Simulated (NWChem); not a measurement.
|  | SMILES | formula | geometry optimised at |
|---|---|---|---|
| A | [PH2][Al]([PH2])[PH2] | AlP3H6 | B3LYP/6-31G* (spherical d) |
| B | C[Si]Cl | CH3ClSi, singlet | PBE0/def2-SVP |
| C | [Si](Cl)OC | CH3ClOSi, singlet | PBE0/def2-SVP |
| D | FC(F)[SiH3] | CH4F2Si | PBE0/def2-SVP |

Rank by lowest singlet excitation energy, lowest first, as NWChem gives it at B3LYP/6-31+G*, full TDDFT. Flexible species stand in one conformer each, which need not be the lowest.

B (2.88 eV), A (4.30 eV), C (4.63 eV), D (7.37 eV)
